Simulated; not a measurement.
Compare A (`BC([SiH3])Br`) with its isomer B (`B[SiH2]CBr`).

Gas-phase electronic energies from the program, PBE0-D4/def2-TZVP geometries. CBS: MP2 limit from def2 TZ/QZ plus the TZ coupled-cluster correction, frozen cores. DFT in def2-TZVPP. B3LYP here is the variant with VWN-RPA as its local correlation; programs differ in this. For Br outer-core shells are correlated without core-valence functions, which leaves a few kJ/mol of doubt a bond. Scalar relativity is left out up to krypton. Each species was taken in one conformer, which may not be the lowest.

A:

Z-matrix (Å, degrees):
```
C
Si 1 1.909
Br 1 1.953 2 105.4
B 1 1.529 2 106.7 3 -124.4
H 1 1.092 2 105.2 3 113.2
H 2 1.482 1 109.5 3 65.0
H 2 1.481 1 107.7 3 -55.2
H 2 1.487 1 109.5 3 -174.6
H 4 1.193 1 122.0 2 96.5
H 4 1.198 1 117.5 2 -78.6
```

B:

Z-matrix (Å, degrees):
```
Si
C 1 1.884
B 1 2.011 2 113.4
H 1 1.490 2 108.5 3 121.2
H 1 1.490 2 108.6 3 -121.4
Br 2 1.946 1 110.8 3 -179.9
H 2 1.090 1 112.2 3 61.3
H 2 1.090 1 112.2 3 -61.1
H 3 1.196 1 123.7 2 0.5
H 3 1.197 1 119.1 2 -179.6
```

Q: Which isomer does CCSD(T)/CBS put lower? Give the gap. (Estimate.)

A: Computed: A, by 10.6 kcal/mol.

Q: Give E(B) − E(A) in kcal/mol with ωB97M-V, B3LYP, PBE0-D4, B2PLYP, r2SCAN-D4, PBE-D4, B3LYP-D4. (An estimate is asked.)

A: the program gave: ωB97M-V 11.5, B3LYP 9.7, PBE0-D4 10.1, B2PLYP 10.5, r2SCAN-D4 10.9, PBE-D4 10.2, B3LYP-D4 10.7. None reverses the order clearly.

Largest T1 diagnostic: 0.010.

In def2-TZVPP, CCSD(T) changes the Hartree–Fock value by +1.7 kcal/mol (the triples alone add +0.5 kcal/mol) and MP2 changes it by +3.5 kcal/mol. The D4 term adds +1.0 kcal/mol with B3LYP and +0.5 kcal/mol with PBE0; it sums over pairs of atoms, weighted by their polarisabilities, and B3LYP, whose exchange is more repulsive, gets the larger term.

Wall times of runs on species here (10 atoms): PBE-D4/def2-TZVPP single point (2 runs), 1.9 to 2.6 s each; PBE0-D4/def2-TZVPP single point (2 runs), 3.2 s each; r2SCAN-D4/def2-TZVPP single point (2 runs), 4.7 s each; wB97M-V/def2-TZVPP single point (2 runs), 12 s each; PBE0-D4/def2-TZVP relaxation (2 runs), 27 to 28 s each; CCSD(T)/def2-TZVPP single point (2 runs), 2.1 to 2.3 min each. They ran on 4 threads of Arm Neoverse V1 or Arm Neoverse V2. The hosts were shared, and the program was a development build.
